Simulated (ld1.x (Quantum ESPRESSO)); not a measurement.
LDA (PZ) PAW dataset for Tm, scalar-relativistic all-electron reference.

ld1.x (Quantum ESPRESSO) 7.5 input, shortened:

```
&input
   title='Tm', zed=69., rel=1, dft='PZ', iswitch=3,
   config='[Xe] 4f13 5d1 6s1 6p0'
 /
 &inputp
   pseudotype=3, lpaw=.true., tm=.true., lloc=-1, rcloc=3.40,
   nlcc=.false.,
   which_augfun='GAUSS', rmatch_augfun=0.40
 /
8
6S  1  0   1.00   0.00  2.95  4.00  0.0
6S  1  0   0.00   2.30  2.95  4.00  0.0
5P  2  1   6.00   0.00  2.25  2.40  0.0
6P  3  1   0.00   0.00  2.25  2.40  0.0
5D  3  2   1.00   0.00  2.45  2.60  0.0
5D  3  2   0.00   1.20  2.45  2.60  0.0
4F  4  3  13.00   0.00  0.50  0.65  0.0
4F  4  3   0.00   0.70  0.50  0.65  0.0
 &test
   configts(1)='4f13 5p6 5d1 6s1 6p0'
 /
```

Question: Is a potential produced?

Answer: No. ld1.x (Quantum ESPRESSO) 7.5 stopped with "new_paw_hamiltonian: negative rho": the pseudo-density turned negative during the self-consistent test, most likely because a state had been found with a wrong node count and its wave set to zero before. Before that it printed "Warning: n=1, l=0 expected 0 nodes, found 1".

The run behind this lasted 0.69 s of wall time on one thread (processor not recorded).
